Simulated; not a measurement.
Question: Calculated with a radial shooting solver on a logarithmic mesh with Libxc functionals: scalar-relativistic Kohn-Sham, LDA (Slater exchange, Perdew-Wang correlation), spin-polarised, spherical densities, finite nucleus; open shells are filled with parallel spins first (spin-orbit coupling, left out, can overturn this in heavy ions); Fermi nuclear charge, rms radius of each element as measured or else 0.836 A^(1/3) + 0.57 fm. Each species is in its NIST ground configuration. Rank Xe4+, Ne4+, Ar4+, Kr4+, Rn4+ by mean radius of the outermost orbital (bohr), largest first.

Answer: Rn4+ 2.08, Xe4+ 1.93, Kr4+ 1.59, Ar4+ 1.33, Ne4+ 0.775.

Time and hardware: 10 timed runs behind this took 0.08 to 0.4 s of wall time each (median 0.21 s), on one thread (processor not recorded).
